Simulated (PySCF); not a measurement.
**From orbital energies to the Hartree-Fock energy**

System: H₂ClSi, charge +1, singlet, at a GFN2-xTB geometry (a state made from the parent by changing its charge). Level: HF/aug-cc-pVDZ (PySCF). Sums are taken with unrounded values, so a last digit can differ.

Occupied orbital energies (Eh, each doubly occupied): -105.10135, -69.14550, -10.82978, -8.29695, -8.29391, -8.29334, -6.48686, -4.59338, -4.59194, -4.58984, -1.38144, -0.97080, -0.80699, -0.79506, -0.74115, -0.70921. One-electron energy -1191.10323 Eh, nuclear repulsion 81.85389 Eh.

### Question
Work out the total energy, and say why twice the sum of orbital energies isn't the electronic energy.

### Answer
Twice the sum of the occupied levels is -471.25500 Eh. It holds the one-electron energy once and the electron-electron energy twice, since each pair is counted from both sides: 2Σε = E1 + 2 E2. So E2 = (-471.25500 - (-1191.10323))/2 = 359.92411 Eh, and E = E1 + E2 + E_nuc = -749.32523 Eh. PySCF's converged energy is -749.32523 Eh.
